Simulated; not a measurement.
Re XXX, 46 electrons, occupied as [Kr] 4d10.

Method: scalar-relativistic Kohn-Sham, PBE, spin-unpolarised, spherical densities, point nucleus; computed with a radial shooting solver on a logarithmic mesh with Libxc functionals.

Energy parts (hartree):
total: -16289.9813
kinetic: 18050.3416
electron-nucleus: -38512.1751
Hartree: 4461.1675
exchange-correlation: -289.3153

Orbitals (lengths in bohr, moments of r in powers of bohr; r(max) is where P^2 peaks; r(90%) holds 90 % of the orbital's charge):
orbital,occ.,eigenvalue (hartree),<r^2>,r(max),<r^4>,r(90%)
1s,2,-2671.241,0.0004477,0.01124,5.452e-07,0.0329
2s,2,-494.4389,0.006880,0.06452,0.00008177,0.118
2p,6,-436.1998,0.005715,0.05304,0.00006470,0.111
3s,2,-143.7336,0.04422,0.1818,0.002932,0.288
3p,6,-126.5477,0.04494,0.1802,0.003148,0.294
3d,10,-107.1776,0.03719,0.1468,0.002408,0.276
4s,2,-56.74919,0.1938,0.4002,0.05271,0.590
4p,6,-50.67884,0.2112,0.4153,0.06356,0.619
4d,10,-43.28058,0.2204,0.4146,0.07201,0.642

The highest occupied level is 4d at -1177.7 eV. For comparison, the ionisation energy in NIST's Atomic Spectra Database is 1194 eV (theoretical). In exact Kohn-Sham theory the highest level is minus the ionisation energy, but local and semilocal functionals leave it too shallow, through self-interaction and a potential that decays too fast; potentials with the right tail come closer.

Cost: the run behind this took 0.11 s on one thread (processor not recorded).
